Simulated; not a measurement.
Results of a calculation; reference values are marked as such.
All-electron atom: Mc in [Rn] 5f14 6d10 7s2 7p3 (a chosen configuration; the ground configuration is not known).

Code: a radial shooting solver on a logarithmic mesh with Libxc functionals. Model: Dirac Kohn-Sham, PBEsol, spin-unpolarised, spherical densities, finite nucleus; open shells fill j = l - 1/2 first; Fermi nuclear charge, rms radius 6.1 fm (estimated from 0.836 A^(1/3) + 0.57 fm).

Energy parts (Ry):
total: -101936.9114
kinetic: 150253.2827
electron-nucleus: -286693.4430
Hartree: 35966.3754
exchange-correlation: -1463.1265

Orbitals (lengths in bohr, moments of r in powers of bohr; r(max) is where P^2 peaks; r(90%) holds 90 % of the orbital's charge):
orbital  occ.  eigenvalue (Ry)   <1/r>  r(90%)    r(max)
1s1/2       2        -15128.07   199.4  0.0179  0.004894
2s1/2       2        -3115.201   54.04  0.0621   0.03283
2p1/2       2        -3046.203   55.26  0.0519   0.02089
2p3/2       4        -2117.068   29.69  0.0706   0.03349
3s1/2       2        -840.0879   18.75   0.152   0.09508
3p1/2       2        -804.0721   18.94   0.144   0.08600
3p3/2       4        -578.3805   12.14   0.178    0.1103
3d3/2       4        -519.7570   12.04   0.157   0.08315
3d5/2       6        -482.5847   11.10   0.166   0.08899
4s1/2       2        -243.3137   7.930   0.314    0.2109
4p1/2       2        -225.1583   7.898   0.310    0.2047
4p3/2       4        -160.2799   5.595   0.373    0.2489
4d3/2       4        -131.5942   5.428   0.368    0.2349
4d5/2       6        -121.4430   5.089   0.384    0.2460
4f5/2       6        -83.86829   4.881   0.365    0.2002
4f7/2       8        -80.85478   4.755   0.372    0.2049
5s1/2       2        -64.94467   3.667   0.605    0.4187
5p1/2       2        -56.63008   3.579   0.617    0.4209
5p3/2       4        -37.66345   2.686   0.739    0.5031
5d3/2       4        -25.44314   2.487   0.790    0.5175
5d5/2       6        -22.81248   2.347   0.825    0.5400
5f5/2       6         -8.26809   1.997   0.973    0.5728
5f7/2       8         -7.68447   1.945   0.996    0.5848
6s1/2       2        -12.67406   1.653    1.21    0.8204
6p1/2       2         -9.54203   1.547    1.29    0.8552
6p3/2       4         -5.31463   1.165    1.62     1.044
6d3/2       4         -1.65617  0.9159    2.11     1.218
6d5/2       6         -1.29611  0.8474    2.28     1.291
7s1/2       2         -1.22917  0.6237    3.02     1.826
7p1/2       2         -0.54352  0.5055    3.82     2.108
7p3/2       1         -0.18780  0.3328    5.87     2.954

The highest occupied level is 7p3/2 at -2.555 eV. The electron density at the nucleus is 4.603e+07 e/bohr^3.

The run behind this took 0.23 s of wall time on one thread (processor not recorded).
